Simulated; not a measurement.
```yaml
crystal:
  periodic: [false, false, false]
  atoms:
    - {symbol: F, position_ang: [-0.316264, 1.798056, 0.111506]}
    - {symbol: C, position_ang: [0.067703, 0.604913, -0.343120]}
    - {symbol: C, position_ang: [0.482167, -1.860689, -0.239471]}
    - {symbol: Br, position_ang: [0.432167, -2.160689, -0.239471]}
    - {symbol: H, position_ang: [0.510733, 0.641034, -1.330782]}
    - {symbol: H, position_ang: [-0.550354, -0.466082, 1.369438]}
basis:
  gaussian: {orbitals: def2-mTZVP, fitting: {mean_field: cc-pVTZ-jkfit}}
magnetization: {spin_polarized: true, initial_magnetization: 0}
hamiltonian: {xc: {name: r2SCAN}, dispersion: d4}
```

```sh
$ dft run in.yaml --threads 2 --pin off --events-out ev --progress --plain --max-ram 4352MiB
```

It prints (some lines left out):

```
Functional definition: r2SCAN
504 factors; integrals over basis functions are off by at most 1.6e-1 eV
mean field evaluation 1: about -72969.1759 eV, gradient 9.1e1 eV
mean field evaluation 2: about -71965.2396 eV, gradient 2.8e2 eV
mean field evaluation 4: about -72991.8931 eV, gradient 5.6e1 eV
mean field evaluation 8: about -73010.3279 eV, gradient 1.6e1 eV
mean field evaluation 16: about -73012.8715 eV, gradient 4.9e-1 eV
mean field evaluation 64: about -73014.3272 eV, gradient 1.9e-1 eV
mean field -73014.90036356 eV, -2683.2480970836 hartree, gradient 6.9e-5 eV, S^2 1.958115; 5 other end points of the search recorded, 0 dependent functions left out
reference -73014.90037396 eV, -2683.2480974661 hartree; 29, 29 occupied and 70, 70 virtual orbitals, 504 factors
Total energy: -73014.92888295 eV, -2683.2491451521 hartree
```

In this input one atom was put on top of another. The run converged. The result belongs to that input, not to the molecule as meant.
